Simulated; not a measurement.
# Energy profile

The step: CH₄F₂OSi ([CH3][Si]([OH])([F])[F]) → CH₂F₂Si ([CH2][Si]([F])[F]) + H₂O (still joined by a long Si–O bond); bonds formed: O2–H4; bonds broken: C3–H4; bonds weakened to dative contacts: Si1–O2 (atoms numbered as in the saddle structure below).

```json
{"atom": "Si1", "x (Å)": "-0.6452", "y (Å)": "0.0417", "z (Å)": "0.3821"}
{"atom": "O2", "x (Å)": "1.1291", "y (Å)": "0.3711", "z (Å)": "0.8886"}
{"atom": "C3", "x (Å)": "-0.2163", "y (Å)": "-0.6619", "z (Å)": "-1.1314"}
{"atom": "H4", "x (Å)": "1.3068", "y (Å)": "0.0162", "z (Å)": "-0.0712"}
{"atom": "F5", "x (Å)": "-1.1781", "y (Å)": "1.5294", "z (Å)": "0.5436"}
{"atom": "F6", "x (Å)": "-1.1153", "y (Å)": "-0.7569", "z (Å)": "1.6614"}
{"atom": "H7", "x (Å)": "1.4285", "y (Å)": "1.2800", "z (Å)": "1.0267"}
{"atom": "H8", "x (Å)": "-0.3081", "y (Å)": "-1.7345", "z (Å)": "-1.2669"}
{"atom": "H9", "x (Å)": "-0.4014", "y (Å)": "-0.0852", "z (Å)": "-2.0330"}
```

Electronic energies by CCSD(T) at an estimated basis limit (MP2 extrapolated from triple and quadruple zeta, plus CCSD(T) − MP2 in triple zeta), on PBE0-D4/def2-TZVP structures; CH4F2OSi, singlet; no counterpoise correction. Computed with an electronic-structure code (basis: def2-TZVPP and def2-QZVPP); correlated methods freeze the cores. Extrapolation: Hartree–Fock as exp(−7.88 √X), correlation as X^−2.97.

(1) Give the profile in eV, counted from the start structure. (An estimate is asked for; the value comes from the calculation.)

No T1 diagnostic of these runs exceeds 0.013.

Results:

(1) By the calculation:
| point | eV |
| --- | --- |
| start structure | 0.000 |
| saddle | 3.621 |
| end structure | 3.538 |
| separated: CH2F2Si (linked as [CH2][Si]([F])[F]; Si1, C3, F5, F6, H8, H9; singlet) + H2O (O2, H4, H7; singlet) | 4.217 |

For scale, one of the runs: CCSD(T)/def2-TZVPP, 222 basis functions, launched by `dft run in.yaml --threads 4 --pin off --events-out ev --progress --plain --max-ram 9574MiB`. Time: 97 s of wall clock on 4 CPU threads of an Arm Neoverse V2; the host was shared. Peak host memory: 3.7 GiB.
